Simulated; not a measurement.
Charge is removed step by step from the 7s down level of Lv, starting from [Rn] 5f14 6d10 7s(up 1, down 1) 7p4. All-electron calculation, scalar-relativistic Kohn-Sham, r2SCAN, spin-polarised, spherical densities, finite nucleus; open shells are filled with parallel spins first (spin-orbit coupling, left out, can overturn this in heavy ions); meta-GGA in the generalised Kohn-Sham scheme; Fermi nuclear charge, rms radius 6.12 fm (estimated from 0.836 A^(1/3) + 0.57 fm). Program: a radial shooting solver on a logarithmic mesh with Libxc functionals.

removed (e),E - E(0) (eV),eigenvalue (eV),E minus straight line (eV)
0,0.000,-21.516,0.000
0.25,5.616,-23.458,-0.759
0.5,11.725,-25.472,-1.025
0.75,18.348,-27.561,-0.778
1,25.500,-29.711,0.000

Removing the whole electron costs 25.500 eV by Delta-SCF, against 21.516 eV from minus the eigenvalue at the starting occupation. Slater's transition state (half an electron removed) gives 25.472 eV. Integrating minus the eigenvalue over the occupation (Janak's theorem) gives 25.520 eV. In this scalar-relativistic scheme the density is built from large components alone, so the theorem holds only approximately. The mean slope of the eigenvalue, de/dn, is 8.20 eV per electron.

Run times: 5 timed runs behind this took 0.43 to 0.44 s of wall time each (median 0.43 s), on one thread (processor not recorded).
